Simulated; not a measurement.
Task: All-electron atom: Db5+ in [Rn] 5f14 (the NIST ground configuration). Method: Dirac Kohn-Sham, PBE, spin-unpolarised, spherical densities, finite nucleus; Fermi nuclear charge, rms radius 5.96 fm (estimated from 0.836 A^(1/3) + 0.57 fm); computed with a radial shooting solver on a logarithmic mesh with Libxc functionals.

Spin-orbit splittings of the eigenvalues, e(l+1/2) - e(l-1/2), with zeta = 2 splitting/(2l+1) and mean radii in bohr:

shell  occ.  splitting (eV)  zeta (eV)  <r> j=l-1/2  <r> j=l+1/2
2p        6            7571       5048      0.03592      0.04810
3p        6            1803       1202       0.1111       0.1328
3d       10               ?          ?       0.1136       0.1197
4p        6           500.1      333.4       0.2531       0.2937
4d       10           85.91      34.36       0.2861       0.2974
4f       14           24.53      7.010       0.2781       0.2834
5p        6           135.1      90.08       0.5285       0.6120
5d       10           19.69      7.874       0.6598       0.6871
5f       14           3.377     0.9650       0.8774       0.9009
6p        6           23.86      15.91        1.202        1.430

Estimate the 3d splitting.

Result: 331.9 eV (zeta = 132.8 eV).

The calculation behind this took 0.25 s of wall time on one thread (processor not recorded).
